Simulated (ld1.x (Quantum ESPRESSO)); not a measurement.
**Pseudopotential generation for Np: ultrasoft, Wu–Cohen, fully relativistic.**

The input file (ld1.x (Quantum ESPRESSO) 7.5):

```
&input
   title='Np', zed=93., rel=2, dft='WC', iswitch=3,
   config='[Rn] 5f4 6d1 7s1.5 7p0', rel_dist='average',
   nld=7, rlderiv=4.50, eminld=-6.0, emaxld=5.0, deld=0.02
 /
 &inputp
   pseudotype=3, tm=.true., lloc=-2, rcloc=3.95,
   nlcc=.false.,
   which_augfun='PSQ', rmatch_augfun=0.85,
   file_pseudopw='Np.UPF', file_wfcaegen='ae.wfc', file_wfcncgen='nc.wfc', file_beta='beta', file_chi='chi', file_wfcusgen='us.wfc'
 /
8
6S  1  0   2.00   0.00  2.25  2.85  0.0
7S  2  0   1.50   0.00  2.25  2.85  0.0
6P  2  1   6.00   0.00  2.80  3.35  0.0
7P  3  1   0.00   0.00  2.80  3.35  0.0
6D  3  2   1.00   0.00  3.00  4.15  0.0
6D  3  2   0.00   0.40  3.00  4.15  0.0
5F  4  3   4.00   0.00  0.85  1.10  0.0
5F  4  3   0.00   0.15  0.85  1.10  0.0
 &test
   configts(1)='5f4 6s2 6p6 6d1 7s1.5 7p0'
 /
```

Command:

```bash
ld1.x < Np.in > Np.out
```

The program printed (shortened: banner, matrices, multipoles, cross overlaps and the repeated all-electron block are left out):

```
Program LD1 v.7.5
     --------------------------- All-electron run ----------------------------

     Np
     dirac relativistic calculation

     atomic number is 93.00
     dft =WC   lsd =0 sic =0 latt =0  beta=0.20 tr2=1.0E-14
     Exchange-correlation= WC
                           (   1   4  11   4   0   0   0)
     mesh =1293 r(mesh) = 101.23054 a.u. xmin = -7.00 dx = 0.01250
     1 Ry =  13.60569312 eV, c = 137.03599908

     n l j   nl                  e(Ry)          e(Ha)          e(eV)
     Spin orbit split results
     1 0 0.5 1S 1( 2.00)     -8741.4102     -4370.7051   -118932.9449
     2 0 0.5 2S 1( 2.00)     -1639.3903      -819.6952    -22305.0418
     2 1 0.5 2P 1( 2.00)     -1581.0502      -790.5251    -21511.2836
     2 1 1.5 2P 1( 4.00)     -1283.9389      -641.9695    -17468.8789
     3 0 0.5 3S 1( 2.00)      -415.4863      -207.7431     -5652.9786
     3 1 0.5 3P 1( 2.00)      -389.0374      -194.5187     -5293.1230
     3 1 1.5 3P 1( 4.00)      -320.3810      -160.1905     -4359.0056
     4 0 0.5 4S 1( 2.00)      -106.7613       -53.3806     -1452.5609
     4 1 0.5 4P 1( 2.00)       -94.8214       -47.4107     -1290.1115
     4 1 1.5 4P 1( 4.00)       -76.8210       -38.4105     -1045.2025
     3 2 1.5 3D 1( 4.00)      -278.8033      -139.4017     -3793.3126
     3 2 2.5 3D 1( 6.00)      -264.9674      -132.4837     -3605.0646
     5 0 0.5 5S 1( 2.00)       -24.0616       -12.0308      -327.3743
     5 1 0.5 5P 1( 2.00)       -19.3917        -9.6959      -263.8381
     5 1 1.5 5P 1( 4.00)       -15.0679        -7.5340      -205.0093
     4 2 1.5 4D 1( 4.00)       -57.9003       -28.9501      -787.7733
     4 2 2.5 4D 1( 6.00)       -54.6036       -27.3018      -742.9203
     6 0 0.5 6S 1( 2.00)        -3.8706        -1.9353       -52.6625
     5 2 1.5 5D 1( 4.00)        -8.2502        -4.1251      -112.2496
     5 2 2.5 5D 1( 6.00)        -7.6074        -3.8037      -103.5044
     4 3 2.5 4F 1( 6.00)       -29.7249       -14.8624      -404.4272
     4 3 3.5 4F 1( 8.00)       -28.8577       -14.4289      -392.6293
     6 1 0.5 6P 1( 2.00)        -2.5140        -1.2570       -34.2053
     6 1 1.5 6P 1( 4.00)        -1.8077        -0.9039       -24.5955
     5 3 2.5 5F 1( 1.71)        -0.5603        -0.2802        -7.6236
     5 3 3.5 5F 1( 2.29)        -0.4894        -0.2447        -6.6581
     6 2 1.5 6D 1( 0.40)        -0.3938        -0.1969        -5.3581
     6 2 2.5 6D 1( 0.60)        -0.3520        -0.1760        -4.7886
     7 0 0.5 7S 1( 1.50)        -0.5029        -0.2514        -6.8420
     7 1 0.5 7P 1( 0.00)        -0.2754        -0.1377        -3.7474
     7 1 1.5 7P 1( 0.00)        -0.2149        -0.1074        -2.9237
     Averaged results
     1 0     1S 1( 2.00)     -8741.4102     -4370.7051   -118932.9449
     2 0     2S 1( 2.00)     -1639.3903      -819.6952    -22305.0418
     2 1     2P 1( 6.00)     -1382.9760      -691.4880    -18816.3471
     3 0     3S 1( 2.00)      -415.4863      -207.7431     -5652.9786
     3 1     3P 1( 6.00)      -343.2665      -171.6332     -4670.3780
     4 0     4S 1( 2.00)      -106.7613       -53.3806     -1452.5609
     4 1     4P 1( 6.00)       -82.8211       -41.4106     -1126.8388
     3 2     3D 1(10.00)      -270.5018      -135.2509     -3680.3638
     5 0     5S 1( 2.00)       -24.0616       -12.0308      -327.3743
     5 1     5P 1( 6.00)       -16.5092        -8.2546      -224.6189
     4 2     4D 1(10.00)       -55.9223       -27.9611      -760.8615
     6 0     6S 1( 2.00)        -3.8706        -1.9353       -52.6625
     5 2     5D 1(10.00)        -7.8645        -3.9323      -107.0025
     4 3     4F 1(14.00)       -29.2293       -14.6147      -397.6855
     6 1     6P 1( 6.00)        -2.0432        -1.0216       -27.7988
     5 3     5F 1( 4.00)        -0.5198        -0.2599        -7.0719
     6 2     6D 1( 1.00)        -0.3687        -0.1843        -5.0164
     7 0     7S 1( 1.50)        -0.5029        -0.2514        -6.8420
     7 1     7P 1( 0.00)        -0.2351        -0.1175        -3.1983

     final scf error:  2.2E-15 reached in  30 iterations

     Etot =  -57755.255475 Ry,  -28877.627738 Ha, -785800.282237 eV

     Ekin =   71320.067977 Ry,   35660.033989 Ha,  970358.958406 eV
     Encl = -149578.727283 Ry,  -74789.363641 Ha,-2035122.261135 eV
     Eh   =   21476.617685 Ry,   10738.308842 Ha,  292204.269540 eV
     Exc  =    -973.213855 Ry,    -486.606927 Ha,  -13241.249048 eV

     normalization and overlap integrals

     s(1S/1S) =  1.000000  <r> =   0.0134  <r2> =    0.0003  r(max) =   0.0080
     s(2S/2S) =  1.000000  <r> =   0.0555  <r2> =    0.0037  r(max) =   0.0476
     s(2P/2P) =  1.000000  <r> =   0.0449  <r2> =    0.0026  r(max) =   0.0344
     s(2P/2P) =  1.000000  <r> =   0.0553  <r2> =    0.0037  r(max) =   0.0431
     s(3S/3S) =  1.000000  <r> =   0.1447  <r2> =    0.0241  r(max) =   0.1343
     s(3P/3P) =  1.000000  <r> =   0.1359  <r2> =    0.0217  r(max) =   0.1246
     s(3P/3P) =  1.000000  <r> =   0.1546  <r2> =    0.0278  r(max) =   0.1430
     s(4S/4S) =  1.000000  <r> =   0.3144  <r2> =    0.1117  r(max) =   0.2989
     s(4P/4P) =  1.000000  <r> =   0.3126  <r2> =    0.1113  r(max) =   0.2952
     s(4P/4P) =  1.000000  <r> =   0.3494  <r2> =    0.1387  r(max) =   0.3304
     s(3D/3D) =  1.000000  <r> =   0.1332  <r2> =    0.0208  r(max) =   0.1100
     s(3D/3D) =  1.000000  <r> =   0.1387  <r2> =    0.0224  r(max) =   0.1142
     s(5S/5S) =  1.000000  <r> =   0.6532  <r2> =    0.4771  r(max) =   0.6249
     s(5P/5P) =  1.000000  <r> =   0.6788  <r2> =    0.5175  r(max) =   0.6408
     s(5P/5P) =  1.000000  <r> =   0.7581  <r2> =    0.6450  r(max) =   0.7081
     s(4D/4D) =  1.000000  <r> =   0.3457  <r2> =    0.1377  r(max) =   0.3182
     s(4D/4D) =  1.000000  <r> =   0.3566  <r2> =    0.1463  r(max) =   0.3262
     s(6S/6S) =  1.000000  <r> =   1.4388  <r2> =    2.3131  r(max) =   1.3230
     s(5D/5D) =  1.000000  <r> =   0.8465  <r2> =    0.8139  r(max) =   0.7633
     s(5D/5D) =  1.000000  <r> =   0.8745  <r2> =    0.8687  r(max) =   0.7925
     s(4F/4F) =  1.000000  <r> =   0.3449  <r2> =    0.1392  r(max) =   0.2773
     s(4F/4F) =  1.000000  <r> =   0.3502  <r2> =    0.1434  r(max) =   0.2843
     s(6P/6P) =  1.000000  <r> =   1.6092  <r2> =    2.9127  r(max) =   1.4440
     s(6P/6P) =  1.000000  <r> =   1.8534  <r2> =    3.8719  r(max) =   1.6362
     s(5F/5F) =  1.000000  <r> =   1.3881  <r2> =    2.4047  r(max) =   1.0049
     s(5F/5F) =  1.000000  <r> =   1.4357  <r2> =    2.5922  r(max) =   1.0304
     s(6D/6D) =  1.000000  <r> =   2.9462  <r2> =   10.2248  r(max) =   2.2646
     s(6D/6D) =  1.000000  <r> =   3.1207  <r2> =   11.4907  r(max) =   2.3807
     s(7S/7S) =  1.000000  <r> =   3.8099  <r2> =   16.3065  r(max) =   3.3364
     s(7P/7P) =  1.000000  <r> =   4.8117  <r2> =   26.2424  r(max) =   4.0751
     s(7P/7P) =  1.000000  <r> =   5.5615  <r2> =   35.0341  r(max) =   4.6758

     ------------------------ End of All-electron run ------------------------

     --------------------- Generating US pseudopotential ---------------------

      Generating local potential from pseudized AE potential:
      Matching radius rcloc =   3.9500
      Enforcing V''(0)=0 (lloc=-2)

      Local pseudo, rcloc= 3.925 Estimated cut-off energy=     1.97 Ry

     Fully relativistic calculation: |psi|^2

     Wfc 6S LC norm =  0.99969274 SC norm =  0.00030726 missing  0.00000000

     Wfc 7S LC norm =  0.99995805 SC norm =  0.00004115 missing  0.00000080

     Wfc 6P LC norm =  0.99975551 SC norm =  0.00024449 missing  0.00000000

     Wfc 6P LC norm =  0.99981555 SC norm =  0.00018443 missing  0.00000001

     Wfc 7P LC norm =  0.99997456 SC norm =  0.00002532 missing  0.00000012

     Wfc 7P LC norm =  0.99998055 SC norm =  0.00001760 missing  0.00000184

     Wfc 6D LC norm =  0.99992914 SC norm =  0.00007083 missing  0.00000003

     Wfc 6D LC norm =  0.99993739 SC norm =  0.00006168 missing  0.00000092

     Wfc 5F LC norm =  0.99967282 SC norm =  0.00032718 missing  0.00000000

     Wfc 5F LC norm =  0.99968946 SC norm =  0.00031050 missing  0.00000004
      Wfc-us  6S rcutus= 2.836  Estimated cut-off energy=     7.32 Ry
      Wfc-us  7S rcutus= 2.836  Estimated cut-off energy=    14.87 Ry
      Wfc-us  6P rcutus= 3.378  Estimated cut-off energy=     7.97 Ry
      Wfc-us  6P rcutus= 3.378  Estimated cut-off energy=     7.73 Ry
      Wfc-us  7P rcutus= 3.378  Estimated cut-off energy=     6.19 Ry
      Wfc-us  7P rcutus= 3.378  Estimated cut-off energy=    14.50 Ry
      Wfc-us  6D rcutus= 4.126  Estimated cut-off energy=     6.94 Ry
      Wfc-us  6D rcutus= 4.126  Estimated cut-off energy=     6.89 Ry
      Wfc-us  6D rcutus= 4.126  Estimated cut-off energy=    12.74 Ry
      Wfc-us  6D rcutus= 4.126  Estimated cut-off energy=    12.57 Ry
      Wfc-us  5F rcutus= 1.097  Estimated cut-off energy=   127.42 Ry
      Wfc-us  5F rcutus= 1.097  Estimated cut-off energy=   127.18 Ry
      Wfc-us  5F rcutus= 1.097  Estimated cut-off energy=   128.96 Ry
      Wfc-us  5F rcutus= 1.097  Estimated cut-off energy=   128.51 Ry

     Q pseudized with Bessel functions
     Expected ecutrho=     731.2674 due to l1=  3   l2=  3

     ------------------- End of pseudopotential generation -------------------

     Computing logarithmic derivative in   4.47573

       Warning: n=3, l=1 expected 1 nodes, found 0
       Setting wfc to zero for this iteration
       (This warning will only be printed once per wavefunction)

       Zero norm: self consistency problem; state:  9 (l=  1, j=0.5)
     Computing logarithmic derivative in   4.47573
     Computing the partial wave expansion
     R is outside the sphere for l=    0 j= 0.50
     R is outside the sphere for l=    0 j= 0.50
     R is outside the sphere for l=    1 j= 0.50
     R is outside the sphere for l=    1 j= 0.50
     R is outside the sphere for l=    1 j= 1.50
     R is outside the sphere for l=    1 j= 1.50
     R is outside the sphere for l=    2 j= 1.50
     R is outside the sphere for l=    2 j= 1.50
     R is outside the sphere for l=    2 j= 2.50
     R is outside the sphere for l=    2 j= 2.50
     R is outside the sphere for l=    3 j= 2.50
     R is outside the sphere for l=    3 j= 2.50
     R is outside the sphere for l=    3 j= 3.50
     R is outside the sphere for l=    3 j= 3.50

     ---------------------- Testing the pseudopotential ----------------------

     Np
     dirac relativistic calculation

     atomic number is 93.00   valence charge is 15.00
     dft =WC   lsd =0 sic =0 latt =0  beta=0.20 tr2=1.0E-14
     mesh =1293 r(mesh) = 101.23054 xmin = -7.00 dx = 0.01250

     n l  j  nl             e AE (Ry)       e PS (Ry)    De AE-PS (Ry)
     4 3 2.5 5F   1( 1.71)       -0.56032       -0.56032        0.00000
     4 3 3.5 5F   1( 2.29)       -0.48936       -0.48936        0.00000
     1 0 0.5 6S   1( 2.00)       -3.87062       -3.87062        0.00000
     2 1 0.5 6P   1( 2.00)       -2.51404       -2.51404       -0.00000
     2 1 1.5 6P   1( 4.00)       -1.80774       -1.80774       -0.00000
     3 2 1.5 6D   1( 0.40)       -0.39381       -0.39381        0.00000
     3 2 2.5 6D   1( 0.60)       -0.35196       -0.35196        0.00000
     2 0 0.5 7S   1( 1.50)       -0.50288       -0.50288        0.00000
     3 1 0.5 7P   1( 0.00)       -0.27543       -0.27543        0.00000
     3 1 1.5 7P   1( 0.00)       -0.21489       -0.21489       -0.00000

     eps = 3.3E-16  iter =  3

     Etot =  -57755.255475 Ry,  -28877.627738 Ha, -785800.282237 eV
     Etotps =  -121.396559 Ry,     -60.698280 Ha,   -1651.684333 eV

     Ekin =      58.264714 Ry,      29.132357 Ha,     792.731815 eV
     Encl =    -205.967059 Ry,    -102.983530 Ha,   -2802.324602 eV
     Ehrt =     102.321292 Ry,      51.160646 Ha,    1392.152093 eV
     Ecxc =     -13.510504 Ry,      -6.755252 Ha,    -183.819768 eV
     Epseu=     -62.505002 Ry,     -31.252501 Ha,    -850.423871 eV

     ---------------------- End of pseudopotential test ----------------------
```

Generation and configuration tests took about 3.1 s on one core of a shared server CPU.
